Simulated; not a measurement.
Ideal-gas functions of `FC1(Br)BO1` at 500 K and 1 bar, from a frequency run at PBE0-D4/def2-TZVP.

Molar mass 138.73 g/mol, point group C1 (symmetry number 1), electronic degeneracy 1, moments of inertia 73.417, 218.947, 264.444 u Å². Harmonic wavenumbers (cm⁻¹, unscaled): 258, 322, 337, 481, 573, 784, 798, 900, 1042, 1270, 1445, 2785.

Use S(trans) = R[1.5 ln M + 2.5 ln T − 1.1517]; rotational temperatures θ = 24.2544 K / I; S(rot) = R[ln(√π/σ · √(T³/θAθBθC)) + 1.5]; for each mode x = 1.438777 ν̃/T, S = R[x/(eˣ − 1) − ln(1 − e⁻ˣ)] and H = RT x/(eˣ − 1); 1 cm⁻¹ = 0.0119627 kJ/mol; R = 8.31446 J/(mol·K).

By hand: the entropy, in J/(mol·K).

Translation 181.1. Rotation: θ = 0.3304, 0.1108, 0.0917 K, giving 118.4. Vibration, mode by mode: 10.98, 9.24, 8.89, 6.25, 5.04, 3.12, 3.02, 2.40, 1.73, 1.03, 0.68, 0.02, in all 52.4. Electronic 0.0. Sum 351.9 J/(mol·K).

By hand: H − E and G − E in kJ/mol, counted from the electronic energy.

Zero-point energy ½ × 10995 × 0.0119627 = 65.8; thermal vibration 15.7; translation, rotation and pV give 4 RT = 16.6. H − E = 98.1 kJ/mol, and G − E = 98.1 − 500 × 351.9/1000 = -77.8 kJ/mol.

Vibration gives 15 % of the entropy. The sum counts one conformer and one mirror image; others add a mixing term.

Wall times of runs on this molecule (6 atoms): PBE0-D4/def2-TZVP relaxation, 42 s; PBE0-D4/def2-TZVP vibrational analysis, 2.2 min. They ran on 2 threads of Arm Neoverse V1. The hosts were shared with other jobs. The program was a development build.
